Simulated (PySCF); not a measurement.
Compound: C₂H₅NSSi.
Atom-mapped SMILES: `[CH:1]1=[N:2][SiH2:3][S:4][CH2:5]1` (hydrogens: H6 on C1; H7, H8 on Si3; H9, H10 on C5)

Structure used (GFN2-xTB), in Å, numbered top down from 1:
```xyz
10
C2H5NSSi angstrom
C     -0.526   -0.182    1.016
N      0.727   -0.171    1.079
Si     1.587    0.097   -0.404
S     -0.169    0.277   -1.654
C     -1.297    0.019   -0.246
H     -1.111   -0.347    1.918
H      2.313    1.352   -0.355
H      2.357   -1.080   -0.764
H     -1.950    0.890   -0.159
H     -1.921   -0.852   -0.455
```

The calculation used CAM-B3LYP/def2-SVPD in PySCF (dipole) on a GFN2-xTB geometry, gas phase.

Take the most abundant isotopes and a rigid rotor. 

Question: What are A, B and C (MHz)?

Answer: Ia = 113.09, Ib = 125.05, Ic = 228.86 u·Å²; 505379 MHz·u·Å²/I gives A = 4469, B = 4041, C = 2208 MHz.

Question: What kind of rotor is it?

Answer: An asymmetric top: κ = (2 × 4041 − 4469 − 2208)/(4469 − 2208) = 0.62.

Question: Is it planar, by Δ = Ic − Ia − Ib?

Answer: Not planar: Δ = Ic − Ia − Ib = -9.28 u·Å². For a rigid frame Δ = −2 Σ m c², so Σ m c² = 4.64 u·Å² lies off the ab plane, practically all of it from hydrogen. The atom farthest from that plane is 1.23 Å away.

Question: Where do the levels up to J = 5 lie, in MHz?

Answer: Above 0(0,0):
J = 1: 1(0,1) 6250, 1(1,1) 6677, 1(1,0) 8510
J = 2: 2(0,2) 17277, 2(1,2) 17343, 2(1,1) 22843, 2(2,1) 24125, 2(2,0) 25597
J = 3: 3(0,3) 32594, 3(1,3) 32601, 3(1,2) 42552, 3(2,2) 42874, 3(2,1) 47778, 3(3,1) 50336, 3(3,0) 51384
J = 4: 4(0,4) 52300, 4(1,4) 52301, 4(1,3) 66482, 4(2,3) 66527, 4(2,2) 76061, 4(3,2) 76967, 4(3,1) 81119, 4(4,1) 85347, 4(4,0) 86010
J = 5: 5(0,5) 76419, 5(1,5) 76419, 5(1,4) 94700, 5(2,4) 94705, 5(2,3) 108735, 5(3,3) 108910, 5(3,2) 117748, 5(4,2) 119666, 5(4,1) 122963, 5(5,1) 129197, 5(5,0) 129578

Question: Predict some low-J microwave lines.

Answer: The dipole components are |μa| = 0.48 D, |μb| = 1.23 D, |μc| = 0.00 D; the mirror of this Cs structure is the ab plane, so μc vanishes by symmetry and there are no c-type lines. The squared components, which scale the intensities, stand as 0.15 : 1.00 (a : b). Some lines, for components of 0.1 D or more:

| type | branch | J(Ka,Kc) | MHz | lower level (cm⁻¹) |
| --- | --- | --- | --- | --- |
| b | Q | 2(2,0) ← 2(1,1) | 2754 | 0.762 |
| b | Q | 3(3,0) ← 3(2,1) | 3606 | 1.594 |
| b | Q | 3(2,1) ← 3(1,2) | 5226 | 1.419 |
| a | Q | 2(1,1) ← 2(1,2) | 5500 | 0.579 |
| a | R | 1(0,1) ← 0(0,0) | 6250 | 0.000 |
| a | Q | 3(1,2) ← 3(1,3) | 9951 | 1.087 |
| b | Q | 3(1,2) ← 3(0,3) | 9958 | 1.087 |
| b | Q | 3(2,2) ← 3(1,3) | 10273 | 1.087 |
| a | R | 2(0,2) ← 1(0,1) | 11027 | 0.208 |
| b | R | 3(0,3) ← 2(1,2) | 15251 | 0.579 |
| b | R | 2(2,0) ← 1(1,1) | 18920 | 0.223 |
| a | R | 3(1,2) ← 2(1,1) | 19709 | 0.762 |
| b | R | 3(2,2) ← 2(1,1) | 20031 | 0.762 |
| a | R | 3(2,1) ← 2(2,0) | 22181 | 0.854 |
| b | R | 3(3,0) ← 2(2,1) | 27259 | 0.805 |

Question: Estimate the classical rotational partition function at 25 K, 50 K and 298.15 K.

Answer: Point group Cs, symmetry number σ = 1; q = (√π/σ)·√((kT/h)³/(ABC)), k/h = 20836.6 MHz/K: 3340 at 25 K, 9440 at 50 K, 137000 at 298.15 K.

No GFN2-xTB frequencies stand behind this structure, so it isn't proved a minimum. No vibrational averaging or centrifugal distortion is included, and the geometry carries the error of its method. Quadrupole hyperfine structure (14N) is left out.

Timing: the TDDFT CAM-B3LYP/def2-SVPD run behind this (10 atoms in its input) needed 52 s on one thread of Intel Xeon at 2.5 GHz, with a peak memory of 0.67 GiB. The host was shared with other jobs.
